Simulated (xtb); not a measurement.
xtb input (GFN-FF):

```bash
xtb mol.xyz --gfnff --opt tight --chrg 0 --uhf 0
```
mol.xyz:
```
4

O     -1.61668830     0.89696804     0.03358388
S     -1.00744960    -0.44291150     0.01744965
S      1.00465473    -0.44908648    -0.02049389
O      1.62227805     0.88702792    -0.02749539
```

End of the output:

```
         :::::::::::::::::::::::::::::::::::::::::::::::::::::
         ::                     SUMMARY                     ::
         :::::::::::::::::::::::::::::::::::::::::::::::::::::
         :: total energy              -0.398186108590 Eh    ::
         :: gradient norm              0.000086741767 Eh/a0 ::
         ::.................................................::
         :: bond energy               -0.349401147633 Eh    ::
         :: angle energy               0.006825508035 Eh    ::
         :: torsion energy             0.012440338261 Eh    ::
         :: repulsion energy           0.033517681710 Eh    ::
         :: electrostat energy        -0.099348006401 Eh    ::
         :: dispersion energy         -0.001882452642 Eh    ::
         :: HB energy                  0.000000000000 Eh    ::
         :: XB energy                  0.000000000000 Eh    ::
         :: bonded atm energy         -0.000338029919 Eh    ::
         :: external energy            0.000000000000 Eh    ::
         :: add. restraining           0.000000000000 Eh    ::
         :: total charge               0.000000000000 e     ::
         :::::::::::::::::::::::::::::::::::::::::::::::::::::

           -------------------------------------------------
          |                Property Printout                |
           -------------------------------------------------

molecular dipole:
                 x           y           z       tot (Debye)
 q only:       -0.006      -2.022      -0.007       5.138
           -------------------------------------------------
          |                Geometry Summary                 |
           -------------------------------------------------

      molecular mass/u    :       96.1283847
   center of mass at/Å    :       -0.0000438      -0.0139952      -0.0000478
  moments of inertia/u·Å² :        0.4292875E+02   0.1509665E+03   0.1938953E+03
rotational constants/cm⁻¹ :        0.3926886E+00   0.1116647E+00   0.8694195E-01

optimized geometry written to: xtbopt.xyz

           -------------------------------------------------
          | TOTAL ENERGY               -0.398186108590 Eh   |
          | GRADIENT NORM               0.000086741767 Eh/α |
           -------------------------------------------------
########################################################################
[WARNING] Runtime exception occurred
-1- gfnff_setup: Could not read topology file.
########################################################################

------------------------------------------------------------------------
------------------------------------------------------------------------
 total:
 SCF:
 ANC optimizer:
```
